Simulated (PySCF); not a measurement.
Species: C₃H₈SSi.
Structure used (PBE0-D3(BJ)/def2-SVP), in Å, numbered top down from 1:
```
atom  x, y, z in Å
C1    -1.153    1.530    0.569
C2    -1.174    0.306    0.031
C3    -0.420   -0.875    0.543
Si4    1.194   -1.114   -0.422
S5     2.460    0.595   -0.147
H6    -0.597    1.742    1.489
H7    -1.704    2.358    0.117
H8    -1.745    0.150   -0.893
H9    -1.010   -1.802    0.441
H10   -0.153   -0.757    1.605
H11    1.970   -2.279    0.095
H12    0.870   -1.343   -1.864
H13    1.468    1.465   -0.450
```

The closed-shell ground state was solved at several levels (PySCF, density fitting, gas phase, non-relativistic).

| level | basis functions | HOMO (eV) | LUMO (eV) | gap (eV) | dipole (D) |
| --- | --- | --- | --- | --- | --- |
| wB97X-D/pcSseg-1 | 139 | -9.10 | 1.63 | 10.73 | 1.95 |
| mPW1PW91/pcSseg-1 | 139 | -7.27 | -0.17 | 7.10 | 1.89 |
| PBE0/6-31G* | 94 | -7.05 | 0.27 | 7.32 | 2.16 |
| HF/pcSseg-1 | 139 | -9.73 | 3.60 | 13.33 | 2.02 |
| PBE0/STO-3G | 41 | -3.52 | 3.56 | 7.08 | 1.13 |
| PBE0/def2-TZVP | 215 | -7.19 | -0.17 | 7.02 | 1.64 |
| B97-2/pcSseg-1 | 139 | -7.00 | -0.20 | 6.80 | 1.88 |

(1) Estimate the row for PBE0/def2-SVP, a basis of 118 functions; the other rows only guide the guess.

(2) Over all these levels, which gives the widest orbital gap and which the narrowest?

(3) How much does the basis alone move the frontier levels among the 4 PBE0 rows (the withheld one included)?

(4) In the pcSseg-1 basis, how does the gap go with the fixed share of exact exchange?

(5) How far do the dipole and the HOMO energy spread over the levels?

Answers

(1) HOMO -7.10 eV, LUMO 0.00 eV, gap 7.10 eV, dipole 1.75 D.

(2) HF/pcSseg-1 (Hartree–Fock, all exact exchange) has the widest, 13.33 eV, and B97-2/pcSseg-1 (global hybrid, 21 % exact exchange) the narrowest, 6.80 eV. The two share the basis. From the narrowest to the widest the HOMO moves by -2.73 eV and the LUMO by +3.80 eV.

(3) The HOMO by 3.67 eV and the LUMO by 3.73 eV. By rising basis size (HOMO, LUMO in eV): STO-3G -3.52, 3.56; 6-31G* -7.05, 0.27; def2-SVP -7.10, 0.00; def2-TZVP -7.19, -0.17.

(4) B97-2 (21 %) 6.80 eV; mPW1PW91 (25 %) 7.10 eV; HF (100 %) 13.33 eV. Each rise in the share widens the gap here.

(5) The dipole runs from 1.13 to 2.16 D (mean 1.80 D) and the HOMO from -9.73 to -3.52 eV.

One conformer stands for the species.

Time and hardware: 8 timed runs behind this (inputs of 13 atoms) needed 3.5 to 52 s of wall time each (median 12 s), on one thread of Arm Neoverse N1 or Arm Neoverse V1. Of these: PBE0/STO-3G NMR shielding, 3.5 s; HF/pcSseg-1 NMR shielding, 5.2 s; B97-2/pcSseg-1 NMR shielding, 10 s; TDDFT PBE0/6-31G*, 13 s; TDDFT PBE0/def2-SVP, 21 s; TDDFT PBE0/def2-TZVP, 52 s. The times give a sense of scale, and aren't a controlled comparison. The hosts were shared, so the times are rough.
